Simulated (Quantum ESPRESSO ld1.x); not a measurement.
Isoelectronic series with 13 electrons, all held in the configuration [Ne] 3s2 3p1, which need not be the ground one along the series. Method: scalar-relativistic Kohn-Sham, LDA (Slater exchange, VWN5 correlation), spin-unpolarised, spherical densities, point nucleus; computed with ld1.x of Quantum ESPRESSO 7.5. Total energies (hartree) and orbital eigenvalues (Ry) (* marks an orbital that is empty in some or all of the ions):

ion    E (hartree)       3d*        3p        3s        2p
Nb28+   -3249.7722  -98.9232  -106.963  -113.137  -273.415
Pd33+   -4172.7858  -135.238  -145.036  -152.970  -364.150
Sb38+   -5220.8746  -177.202  -189.032  -199.192  -468.289
Ba43+    -6398.664  -224.843  -239.053  -252.055  -586.078
Pm48+    -7711.626  -278.195  -295.219  -311.865  -717.796
Dy53+    -9166.239  -337.296  -357.661  -378.985  -863.754
Lu58+   -10770.200  -402.188  -426.529  -453.855  -1024.30
Os63+   -12532.703  -472.920  -501.990  -537.005  -1199.81
Tl68+   -14464.833  -549.543  -584.227  -629.080  -1390.71
Rn73+   -16580.113  -632.114  -673.444  -730.876  -1597.46
Pa78+   -18895.296  -720.691  -769.864  -843.384  -1820.55
Cm83+   -21431.551  -815.339  -873.732  -967.867  -2060.53
Md88+   -24216.317  -916.124  -985.314  -1105.97  -2317.98

Time and hardware: 13 timed runs behind this took 1.2 to 1.5 s of wall time each (median 1.4 s), on one thread (processor not recorded).
